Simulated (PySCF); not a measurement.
## Partial charges of `CCC(C)(C)N1[SiH2]N[SiH2]1`

Compound: C₅H₁₆N₂Si₂.
Geometry (GFN2-xTB, Å), atoms numbered from 1 in this order:
```xyz
25
C5H16N2Si2 angstrom
C     -2.1506    1.1132   -0.1604
C     -1.6261   -0.1037    0.5901
C     -0.3435   -0.7039   -0.0199
C      0.0392   -1.9533    0.7926
C     -0.5795   -1.1215   -1.4733
N      0.7214    0.2609    0.0393
Si     1.2911    1.2541    1.3569
N      2.5643    1.6397    0.2397
Si     2.0424    0.5930   -1.0462
H     -2.9319    1.6025    0.4175
H     -1.3422    1.8209   -0.3245
H     -2.5693    0.8284   -1.1223
H     -2.3980   -0.8759    0.6242
H     -1.3929    0.1850    1.6177
H      0.1676   -1.6897    1.8395
H      0.9788   -2.3553    0.4213
H     -0.7297   -2.7187    0.7125
H     -0.7333   -0.2472   -2.0977
H      0.2904   -1.6560   -1.8466
H     -1.4491   -1.7708   -1.5464
H      1.7291    0.5319    2.5520
H      0.4312    2.3887    1.6904
H      3.3696    2.2284    0.3305
H      2.9521   -0.5236   -1.3087
H      1.6579    1.2969   -2.2691
```

Density: PBE0/pcSseg-1 (PySCF); schemes: Mulliken, IAO, Hirshfeld and ESP-fitted. One conformer (not necessarily the lowest) at the GFN2-xTB geometry, without solvent, vibrations or thermal averaging.

Tabulate the Mulliken, IAO, Hirshfeld and ESP-fitted charges.

In e; atoms taken as equivalent share a row and are averaged (×n: the atom named and its like, n in all):

```
           atom                      environment  Mulliken     IAO  Hirshfeld  ESP-fitted
             C1                    methyl carbon    -0.247  -0.418     -0.122      -0.347
             C2                 chain CH2 carbon    -0.182  -0.249     -0.070      +0.109
             C3     sp3 carbon bound to nitrogen    -0.265  +0.159     +0.066      +0.628
          C4/C5                    methyl carbon    -0.155  -0.422     -0.124      -0.586
             N6  nitrogen bridging silicon atoms    -0.861  -0.789     -0.253      -0.680
        Si7/Si9                     SiH2 silicon    +0.849  +1.006     +0.399      +0.825
             N8  nitrogen bridging silicon atoms    -0.775  -0.958     -0.348      -0.969
    H10/H11/H12                  methyl hydrogen    +0.115  +0.139     +0.037      +0.081
        H13/H14               methylene hydrogen    +0.109  +0.123     +0.034      -0.021
       H15 (×6)                  methyl hydrogen    +0.110  +0.136     +0.038      +0.136
H21/H22/H24/H25                    Si–H hydrogen    -0.114  -0.163     -0.085      -0.158
            H23                     N–H hydrogen    +0.178  +0.261     +0.111      +0.397
```

Mean size of the charges over all atoms: IAO 0.313 e, ESP-fitted 0.307 e, Mulliken 0.248 e, Hirshfeld 0.111 e. Each set sums to the total charge, 0, to within 0.001 e. The Mulliken scheme gives each basis function's population to the atom it is centred on and halves the overlap population of two atoms between them. The IAO scheme counts the electrons in orthogonalised intrinsic atomic orbitals, a minimal basis polarised so that it spans the occupied orbitals exactly.

Some averages cover members that differ in this geometry: C4/C5, ESP-fitted -0.645 to -0.527; C4/C5, Mulliken -0.197 to -0.114; H15 (×6), ESP-fitted +0.120 to +0.167; Si7/Si9, ESP-fitted +0.812 to +0.837 e.

Lowest charge. The schemes don't all agree: Mulliken N6 (-0.861); IAO N8 (-0.958); Hirshfeld N8 (-0.348); ESP-fitted N8 (-0.969).

Highest charge. All schemes agree: Mulliken Si7/Si9 (+0.849); IAO Si7/Si9 (+1.006); Hirshfeld Si7/Si9 (+0.399); ESP-fitted Si7/Si9 (+0.825).

How closely do the schemes follow one another over all atoms?

Correlation coefficient and root-mean-square difference: IAO with Hirshfeld 0.99, 0.272 e; Mulliken with IAO 0.95, 0.137 e; Mulliken with Hirshfeld 0.95, 0.216 e; IAO with ESP-fitted 0.94, 0.150 e; Hirshfeld with ESP-fitted 0.93, 0.278 e; Mulliken with ESP-fitted 0.82, 0.241 e.

Sum the charges by element.

```
element  atoms  Mulliken     IAO  Hirshfeld  ESP-fitted
      C      5    -1.005  -1.352     -0.375      -0.783
      N      2    -1.636  -1.747     -0.602      -1.649
     Si      2    +1.697  +2.011     +0.798      +1.649
      H     16    +0.945  +1.088     +0.178      +0.783
```

How many electrons does the IAO scheme count on C1?

Z − q = 6 − (-0.418) = 6.418.

The run behind these numbers computed NMR shieldings as well. Time: 53 s of wall time. Hardware: Arm Neoverse V2, one thread (shared host).
